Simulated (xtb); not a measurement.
F₂Sn, singlet, from a rough starting geometry (GFN-xTB shapes and energies of metal compounds can be far from the true ones).

Here is a job for xtb.
```
$ xtb mol.xyz --gfn 2 --opt vtight --json

# file mol.xyz
3

Sn     0.03434214     0.01638514     0.86394838
F      0.75314461     1.45254605    -0.43222953
F     -0.80681204    -1.38402003    -0.43776080
```

Problem. What total energy at the end of the optimisation does GFN2-xTB (xtb) give?

Solution. -11.700431 Ha

Problem. Estimate the dipole moment that GFN2-xTB returns for this input.

Solution. 6.76 D

Problem. Estimate the HOMO-LUMO gap that GFN2-xTB returns for this input.

Solution. 4.81 eV
